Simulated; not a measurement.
`BOC(F)B[SiH3]` + H₂O → `OB[SiH3]` + `BOCF`  (formal hydrolysis of a B–C bond)

Calculated with an electronic-structure code (gas phase, PBE0-D4/def2-TZVP geometries, no zero-point term in ΔE). CBS: MP2 limit from def2 TZ/QZ plus the TZ coupled-cluster correction, frozen cores. This one scheme is used for every species. DFT in def2-TZVPP. B3LYP here is the variant with VWN-RPA as its local correlation; programs differ in this. One conformer a species, not always the lowest.

`BOC(F)B[SiH3]`:

Cartesian coordinates in Å:
```
B 0.498 2.380 -0.495
O 0.493 1.093 -0.088
C 0.376 0.041 -0.997
F 1.644 -0.516 -1.166
B -0.417 -1.215 -0.434
Si -0.627 -1.490 1.547
H 0.626 3.212 0.352
H 0.360 2.636 -1.660
H 0.071 0.432 -1.974
H -0.844 -1.978 -1.249
H -1.824 -0.686 1.938
H 0.541 -1.001 2.323
H -0.896 -2.909 1.902
```

H₂O:

```xyz
3

O     0.060   -0.108   -0.369
H     0.229    0.752    0.022
H    -0.289   -0.644    0.347
```

`OB[SiH3]`:

```xyz
8

O    -0.557    1.075    1.377
B    -0.262   -0.116    0.812
Si    0.386   -0.173   -1.108
H    -0.855    1.006    2.289
H    -0.389   -1.123    1.462
H    -0.533   -1.022   -1.921
H     1.732   -0.814   -1.163
H     0.478    1.168   -1.748
```

`BOCF`:

```xyz
8

B    -0.201    0.240    1.314
O     0.316    0.654    0.139
C     0.142   -0.083   -1.025
F     1.289   -0.770   -1.287
H    -0.868   -0.758    1.352
H     0.028    0.915    2.272
H    -0.672   -0.808   -0.914
H    -0.034    0.610   -1.850
```

**Question.** Is it downhill or uphill in electronic energy at CCSD(T)/CBS, and by how much? (An estimate is asked.)

**Answer.** Computed: Downhill: ΔE = -152.2 kJ/mol.

**Question.** What do these levels give: r2SCAN-D4, PBE0-D4, B3LYP-D4, ωB97M-V, B2PLYP, HF/def2-TZVPP, MP2/def2-TZVPP, SCS-MP2/def2-TZVPP, HF/def2-QZVPP, MP2/def2-QZVPP, SCS-MP2/def2-QZVPP, CCSD/CBS(def2)? (Best estimate.)

**Answer.** Computed: r2SCAN-D4 -157.7, PBE0-D4 -156.4, B3LYP-D4 -158.4, ωB97M-V -157.9, B2PLYP -164.4, HF/def2-TZVPP -170.1, MP2/def2-TZVPP -159.4, SCS-MP2/def2-TZVPP -161.2, HF/def2-QZVPP -170.1, MP2/def2-QZVPP -156.4, SCS-MP2/def2-QZVPP -158.4, CCSD/CBS(def2) -153.2 kJ/mol.

Largest T1 diagnostic among the species: 0.014.

In def2-TZVPP, CCSD(T) changes the Hartree–Fock value by +12.6 kJ/mol (the triples alone add +1.0 kJ/mol) and MP2 changes it by +10.7 kJ/mol. The D4 term adds +8.4 kJ/mol with B3LYP and +5.0 kJ/mol with PBE0; it sums over pairs of atoms, weighted by their polarisabilities, and B3LYP, whose exchange is more repulsive, gets the larger term.

Wall times of runs on species here (3 to 13 atoms): CCSD(T)/def2-QZVPP single point, 1.4 s on 2 threads; B3LYP-D4/def2-TZVPP single point (4 runs), 0.25 to 7 s each on 2 to 4 threads; B97M-V/def2-TZVPP single point (3 runs), 0.55 to 7.5 s each on 2 threads; wB97M-V/def2-TZVPP single point (4 runs), 0.55 to 16 s each on 2 to 4 threads; PBE0-D4/def2-TZVP relaxation (4 runs), 0.8 to 98 s each on 2 to 4 threads; PBE0-D4/def2-TZVP vibrational analysis (3 runs), 0.8 to 76 s each on 2 threads. The processor was Arm Neoverse V1 (where recorded). Some hosts were shared, so the times are rough. The program was a development build.
